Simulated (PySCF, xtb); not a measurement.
B(F)2(Cl)(NH3) (BClF2H3N), SMILES FB(F)Cl.N (of its parts, which are bonded in the computed structure), neutral, multiplicity 1.

xtb with GFN2-xTB at its own geometry gives an orbital gap of 8.98 eV and a dipole moment of 6.94 D.

The structure is a stationary point at PBE-D3(BJ)/def2-SVP.

Question: What does HF/def2-TZVP in PySCF give? (An estimate is asked for; the answer gives what the named calculation found.)

Answer: gap 14.19 eV (levels -11.89 and 2.30 eV), dipole 6.52 D.
